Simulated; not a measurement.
Two isomers of CH3F3Si: A = `C[Si](F)(F)F`, B = `FC(F)(F)[SiH3]`.

Program: an electronic-structure code. Geometries: PBE0-D4/def2-TZVP. ΔE: electronic, gas phase. CCSD(T)/CBS adds triple-zeta CCSD(T) − MP2 to the extrapolated MP2 energy (def2 sets, frozen cores). Functionals use def2-TZVPP. B3LYP here is the variant with VWN-RPA as its local correlation; programs differ in this.

(1) Which isomer does CCSD(T)/CBS put lower? Give the gap. (Estimate.)

(2) Give E(B) − E(A) in kcal/mol with BLYP-D4, CCSD(T)/def2-TZVPP, B3LYP, r2SCAN-D4, LDA (SPW92), HF/def2-TZVPP, CCSD/def2-TZVPP. (Best estimate.)

(3) Does the order hold for the free energy at 298.15 K (harmonic terms from PBE0-D4)? (Best estimate.)

Largest T1 diagnostic: 0.013.

## Answers

(1) The calculation gave: A, by 159.6 kcal/mol.

(2) The calculation gave: BLYP-D4 148.6, CCSD(T)/def2-TZVPP 156.4, B3LYP 152.4, r2SCAN-D4 153.5, LDA (SPW92) 143.8, HF/def2-TZVPP 157.7, CCSD/def2-TZVPP 157.7. None reverses the order clearly.

(3) The calculation gave: Yes: G(B) − G(A) = +154.9 kcal/mol.

From PBE to PBE0 (25 % exact exchange), in def2-TZVPP and without D4, E(B) − E(A) moves by +5.2 kcal/mol. At CCSD(T), def2-SVP lies −24.2 kcal/mol from the extrapolated value and def2-TZVPP −3.2 kcal/mol.

Wall times of runs on species here (8 atoms): BLYP-D4/def2-TZVPP single point (2 runs), 1.4 s each; CCSD(T)/def2-SVP single point (2 runs), 2.7 s each; PBE0-D4/def2-TZVP relaxation (2 runs), 9.5 to 15 s each; PBE0-D4/def2-TZVP vibrational analysis (2 runs), 59 to 71 s each. They ran on 2 to 4 threads of Arm Neoverse V2 (where recorded). Some hosts were shared, and the program was a development build.
